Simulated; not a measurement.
Computed with an electronic-structure code on PBE0-D4/def2-TZVP structures; ΔE is electronic, products minus reactants. CCSD(T)/CBS is the MP2 limit (def2-TZVPP, def2-QZVPP) plus CCSD(T) − MP2 in def2-TZVPP, frozen cores. Functionals use def2-TZVPP. Each species was taken in one conformer, which may not be the lowest.

Reaction (redistribution): `BC(F)[SiH2][SiH3]` + `FCN[SiH2]F` → `F[SiH2]NC[SiH3]` + `BC(F)[SiH2]F`

`BC(F)[SiH2][SiH3]`:

Z-matrix (Å, degrees):
```
C
F 1 1.386
Si 1 1.962 2 109.3
B 1 1.515 2 118.3 3 -105.9
H 1 1.094 2 109.1 3 114.4
Si 3 2.337 1 110.9 2 141.9
H 3 1.492 1 109.6 2 -96.7
H 3 1.485 1 105.2 2 19.4
H 4 1.198 1 116.9 2 -174.7
H 4 1.193 1 121.7 2 12.0
H 6 1.486 3 109.8 1 62.1
H 6 1.487 3 109.6 1 -57.5
H 6 1.487 3 110.2 1 -177.5
```

`FCN[SiH2]F`:

Cartesian coordinates in Å:
```
F 2.199 0.005 0.162
C 1.133 0.568 -0.536
N 0.005 -0.278 -0.570
Si -1.199 -0.348 0.643
F -0.816 -1.250 1.905
H 1.504 0.774 -1.543
H 0.883 1.503 -0.029
H 0.086 -1.042 -1.224
H -2.404 -0.962 0.047
H -1.391 1.030 1.144
```

`F[SiH2]NC[SiH3]`:

Cartesian coordinates in Å:
```
F 0.366 -0.856 2.581
Si 0.616 -1.367 1.080
N -0.637 -1.012 -0.007
C -0.992 0.276 -0.577
Si 0.397 1.547 -0.752
H 1.852 -0.684 0.636
H 0.728 -2.841 1.151
H -1.382 -1.690 -0.074
H -1.795 0.770 -0.011
H -1.382 0.137 -1.594
H 1.496 1.040 -1.612
H -0.219 2.740 -1.391
H 0.951 1.940 0.570
```

`BC(F)[SiH2]F`:

Z-matrix (Å, degrees):
```
C
F 1 1.398
Si 1 1.916 2 105.9
B 1 1.525 2 116.8 3 118.4
H 1 1.099 2 108.9 3 -110.9
F 3 1.598 1 108.1 2 -159.9
H 3 1.481 1 112.2 2 80.8
H 3 1.479 1 107.7 2 -41.9
H 4 1.196 1 117.1 2 176.4
H 4 1.193 1 121.7 2 -8.7
```

| level | ΔE (kcal/mol) |
| --- | --- |
| B2PLYP | -38.5 |
| r2SCAN | -35.5 |
| PBE0 | -33.2 |
| HF/def2-TZVPP | -41.5 |
| HF/def2-QZVPP | -42.2 |
| MP2/def2-QZVPP | -42.2 |
| MP2/CBS(def2) | -42.5 |
| CCSD/CBS(def2) | -40.3 |

Question: What does CCSD(T)/CBS give? (Estimate.)

Answer: The calculation gave: -39.3 kcal/mol. The listed levels differ from it by 0.8, 3.8, 6.1, -2.2, -2.9, -2.9, -3.2, -1.0 kcal/mol.

Largest T1 diagnostic among the species: 0.014.

From PBE to PBE0 (25 % exact exchange), in def2-TZVPP and without D4, ΔE moves by −2.4 kcal/mol.

CCSD(T)/CBS has its own doubt, a few kJ/mol and more with outer-core shells, so smaller differences from it don't rank the levels.

Wall times of runs on species here (10 to 13 atoms): PBE0-D4/def2-TZVPP single point (4 runs), 2.2 to 2.6 s each; MP2/def2-QZVPP single point (4 runs), 13 to 27 s each; PBE0-D4/def2-TZVP relaxation (4 runs), 19 s to 1.9 min each; PBE0-D4/def2-TZVP vibrational analysis, 58 s; CCSD(T)/def2-TZVPP single point (4 runs), 86 s to 2.2 min each. They ran on 4 threads of various AMD EPYC, Arm Neoverse and Intel Xeon processors (where recorded). Some hosts were shared with other jobs. The program was a development build.
